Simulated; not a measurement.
Bk LVI, configuration [Kr] 4d6.

Calculated with a radial shooting solver on a logarithmic mesh with Libxc functionals: scalar-relativistic Kohn-Sham, PBE, spin-unpolarised, spherical densities, point nucleus.

Energy parts (hartree):
total: -29804.5549
kinetic: 36456.2968
electron-nucleus: -71645.3958
Hartree: 5782.2211
exchange-correlation: -397.6770

Orbitals (lengths in bohr, moments of r in powers of bohr):
orbital,occ.,eigenvalue (hartree),<1/r>
1s,2,-4972.858,136.1
2s,2,-1036.529,32.09
2p,6,-862.9249,25.87
3s,2,-343.6798,11.87
3p,6,-295.7665,10.15
3d,10,-258.8200,9.351
4s,2,-156.5942,5.623
4p,6,-139.3053,4.975
4d,6,-124.6641,4.609
5s,0,-88.79944,3.191
5p,0,-81.06705,2.898

The highest occupied level is 4d at -3392.3 eV. For comparison, the ionisation energy in NIST's Atomic Spectra Database is 3393 eV (theoretical). In exact Kohn-Sham theory the highest level is minus the ionisation energy, but local and semilocal functionals leave it too shallow, through self-interaction and a potential that decays too fast; potentials with the right tail come closer.

Beside tabulated values, note that spin-unpolarised runs miss the spin-polarisation part of the exchange energy of open shells, and scalar-relativistic runs lack spin-orbit coupling.

Time and hardware: the run behind this took 0.12 s of wall time on one thread (processor not recorded).
